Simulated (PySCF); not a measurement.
**MP2, SCS-MP2 and SOS-MP2 from spin components**

System: F$_{5}$Si, charge -1, singlet, geometry from GFN2-xTB: a square pyramid, not the trigonal bipyramid that is this ion's most stable shape. Level: MP2/def2-SVP run with PySCF. Sums are taken with unrounded values, so a last digit can differ.

Input for PySCF:
```python
from pyscf import gto, scf, mp

mol = gto.Mole()
mol.atom = '''
    F    -0.997466   -1.120591   -0.700975
    Si    0.012747   -0.036997    0.017940
    F     1.180667   -0.530930   -1.032554
    F    -0.958229   -0.114684    1.345612
    F    -0.464702    1.348779   -0.654022
    F     1.219903    0.474977    1.014033
'''
mol.basis = 'def2-svp'
mol.charge = -1
mol.spin = 0
mol.verbose = 4
mol.build()

mf = scf.RHF(mol)
mf.kernel()

pt = mp.MP2(mf)
pt.kernel()
print('E(MP2) = %.10f' % pt.e_tot)
```

It gave an SCF energy of -785.974539 Eh, a same-spin correlation energy of -0.292588 Eh and an opposite-spin one of -0.750664 Eh.

Work out the MP2, SCS-MP2 (6/5 and 1/3) and SOS-MP2 (1.3 and 0) correlation and total energies.

MP2: -0.750664 + (-0.292588) = -1.043252 Eh, total -787.017791 Eh, as the program printed. SCS-MP2: 1.2 × (-0.750664) + (-0.292588)/3 = -0.998327 Eh, total -786.972865 Eh. SOS-MP2: 1.3 × (-0.750664) = -0.975864 Eh, total -786.950402 Eh. Opposite spins carry 72 % of the MP2 correlation; same-spin pairs are already kept apart by exchange.
